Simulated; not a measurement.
Species: Pb III. Configuration: [Hg].

Calculated with a radial shooting solver on a logarithmic mesh with Libxc functionals: Dirac Kohn-Sham, PW91, spin-unpolarised, spherical densities, point nucleus.

Energy parts (hartree):
total: -20929.7295
kinetic: 24372.8049
electron-nucleus: -52934.6249
Hartree: 8023.8195
exchange-correlation: -391.7289

Orbitals (lengths in bohr, moments of r in powers of bohr; <r^-3> diverges for s and p1/2):
orbital  occ.  eigenvalue (hartree)  <r^-3>      <r>       <r^4>      <r^2>
1s1/2       2             -3234.135       -  0.01604   3.532e-07  0.0003571
2s1/2       2             -578.4562       -  0.06689  0.00005063   0.005361
2p1/2       2             -555.4810       -  0.05487  0.00002986   0.003774
2p3/2       4             -474.9806   23390  0.06379  0.00004819   0.004956
3s1/2       2             -139.3099       -   0.1739    0.001829    0.03475
3p1/2       2             -128.9549       -   0.1644    0.001585    0.03158
3p3/2       4             -110.9939    5523   0.1807    0.002253    0.03792
3d3/2       4             -93.99712   969.4   0.1570    0.001477    0.02892
3d5/2       6             -90.17605   791.3   0.1619    0.001640    0.03064
4s1/2       2             -32.01569       -   0.3840     0.04007     0.1666
4p1/2       2             -27.53618       -   0.3853     0.04228     0.1691
4p3/2       4             -23.13871    1358   0.4198     0.05920     0.2004
4d3/2       4             -15.84962   216.3   0.4246     0.06835     0.2083
4d5/2       6             -15.02917   172.4   0.4356     0.07554     0.2191
5s1/2       2              -5.90403       -   0.8541      0.9623     0.8176
4f5/2       6              -5.59366   37.89   0.4508      0.1160     0.2434
4f7/2       8              -5.40872   35.89   0.4571      0.1226     0.2503
5p1/2       2              -4.37627       -   0.9126       1.308     0.9394
5p3/2       4              -3.55370   249.9    1.004       1.934      1.139
5d3/2       4              -1.45069   26.08    1.267       5.855      1.860
5d5/2       6              -1.35456   20.17    1.313       6.797      1.999
6s1/2       2              -1.01193       -    2.176       42.15      5.317
6p1/2       0              -0.69644       -    2.590       87.52      7.572
6p3/2       0              -0.61343   25.00    2.864       128.3      9.234

The highest occupied level is 6s1/2 at -27.536 eV. The density falls to 0.001 e/bohr^3 at r = 3.68 bohr. Summed over all electrons, <r^2> = 45.84 bohr^2, which gives a Langevin (diamagnetic) susceptibility term of -36.3 x 10^-6 cm^3/mol. For comparison, the ionisation energy in NIST's Atomic Spectra Database is 31.937 eV (measured). In exact Kohn-Sham theory the highest level is minus the ionisation energy, but local and semilocal functionals leave it too shallow, through self-interaction and a potential that decays too fast; potentials with the right tail come closer.

The calculation behind this took 0.22 s (wall time) on one thread (processor not recorded).
